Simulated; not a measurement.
Fr2+, 85 electrons, occupied as [Hg] 6p4 7s1 (not the ground configuration). Calculated with a radial shooting solver on a logarithmic mesh with Libxc functionals: scalar-relativistic Kohn-Sham, r2SCAN, spin-polarised, spherical densities, finite nucleus; open shells are filled with parallel spins first (spin-orbit coupling, left out, can overturn this in heavy ions); meta-GGA in the generalised Kohn-Sham scheme; Fermi nuclear charge, rms radius 5.6951 fm.

Normalised radial functions P(r) = r R(r), r in bohr:

r,6p up
0.0007913,0.0011
0.001279,0.0023
0.00205,0.0049
0.003287,0.0104
0.00527,0.0216
0.008516,0.0435
0.01365,0.0793
0.02189,0.1232
0.03509,0.1376
0.05671,0.0455
0.09092,-0.1444
0.1458,-0.1471
0.2337,0.1957
0.3777,0.1424
0.6055,-0.3926
0.9707,-0.0647
1.556,0.7280
2.515,0.6419
4.032,0.1674
6.464,0.0105
10.36,0.0001

6p up: eigenvalue -31.209 eV, 4 radial nodes at r = 0.0641, 0.183, 0.427, 1.01 bohr, <r> = 2.10 bohr, 90 % of the charge inside 3.03 bohr.

The run behind this needed 0.28 s (wall time) on one thread (processor not recorded).
